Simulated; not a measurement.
Values are calculated unless marked as measured or tabulated.
The praseodymium ion Pr4+, 55 electrons, occupied as [Xe] 4f1 (the NIST ground configuration).

Code: a radial shooting solver on a logarithmic mesh with Libxc functionals. Model: scalar-relativistic Kohn-Sham, TASK exchange with Perdew-Wang LDA correlation, spin-polarised, spherical densities, finite nucleus; open shells are filled with parallel spins first (spin-orbit coupling, left out, can overturn this in heavy ions); meta-GGA in the generalised Kohn-Sham scheme; Fermi nuclear charge, rms radius 4.8919 fm.

Energy parts (hartree):
total: -9233.5176
kinetic: 9805.4098
electron-nucleus: -22299.8713
Hartree: 3473.6111
exchange-correlation: -212.6672

Orbitals (lengths in bohr, moments of r in powers of bohr; <r^-3> diverges for s and p1/2):
orbital,occ.,eigenvalue (hartree),<r^-3>
1s up,1,-1541.048,-
1s down,1,-1541.048,-
2s down,1,-250.4934,-
2s up,1,-250.4933,-
2p down,3,-224.2862,8474
2p up,3,-224.2862,8474
3s up,1,-55.93374,-
3s down,1,-55.91621,-
3p up,3,-47.60061,1721
3p down,3,-47.58294,1722
3d up,5,-35.86527,234.2
3d down,5,-35.85136,234.4
4s up,1,-12.80634,-
4s down,1,-12.75964,-
4p up,3,-10.04358,376.8
4p down,3,-9.99629,376.8
4d up,5,-6.05764,42.84
4d down,5,-6.00901,42.83
5s up,1,-3.07514,-
5s down,1,-3.04398,-
5p up,3,-2.30895,65.85
5p down,3,-2.28560,64.60
4f up,1,-1.77473,5.600

The highest occupied level is 4f up at -48.293 eV. The spin density at the nucleus is 0.257 e/bohr^3 (1s -0.007, 2s -0.056, 3s -2.547, 4s 0.121, 5s 2.746). The electron density at the nucleus is 4.347e+05 e/bohr^3 (large components only). For comparison, the ionisation energy in NIST's Atomic Spectra Database is 57.53 eV (semi-empirical). In exact Kohn-Sham theory the highest level is minus the ionisation energy, but local and semilocal functionals leave it too shallow, through self-interaction and a potential that decays too fast; potentials with the right tail come closer. Summed over all electrons, <r^2> = 34.23 bohr^2, which gives a Langevin (diamagnetic) susceptibility term of -27.1 x 10^-6 cm^3/mol. Spin moment in Bohr magnetons: 1.

Empty levels of this run are not shown, since the potential may be unsettled where no density lies.

The run behind this needed 0.27 s (wall time) on one thread (processor not recorded).
